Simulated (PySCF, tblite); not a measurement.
Bond stretch in SMILES [NH3+][B-](F)(F)F, singlet. The B2–N5 bond (B2 also carries F, F, F; N5 carries H, H, H) is pulled apart rigidly from the PBE0/def2-TZVP optimised geometry.

Computed with: UHF/cc-pVDZ, density fitting (PySCF); RKS-wB97X-V = restricted wB97X-V/cc-pVDZ in PySCF; GFN2-xTB, 300 K electronic temperature (tblite).

Energies are in mEh, each relative to the lowest point of its own curve near equilibrium.

```tsv
R / Å	UHF	RKS-wB97X-V	GFN2-xTB
1.25	98.9	99.8	100.1
1.33	53.5	55.1	55.0
1.42	23.4	25.0	25.3
1.49	___	11.6	12.1
1.56	3.3	4.1	4.5
1.63	0.3	0.6	0.8
1.67	0.0	0.0	0.0
1.72	___	___	0.0
1.77	___	1.2	0.9
1.83	4.4	3.3	2.8
1.96	11.5	9.7	9.0
2.08	18.7	16.6	15.9
2.26	29.2	27.0	26.5
2.53	42.5	40.8	40.4
2.73	50.1	48.9	47.9
3.04	58.7	58.3	55.0
3.38	65.2	65.4	58.5
3.69	69.3	70.0	___
4.06	72.7	73.7	60.8
4.55	75.5	76.5	___
5.01	76.9	77.9	61.9
5.84	78.1	78.9	62.5
```

Problem. Some entries are withheld; supply them.

Solution. 
- 1.49, UHF: 10.3
- 1.72, UHF: 0.6
- 1.72, RKS-wB97X-V: 0.2
- 1.77, UHF: 2.0
- 3.69, GFN2-xTB: 59.9
- 4.55, GFN2-xTB: 61.5
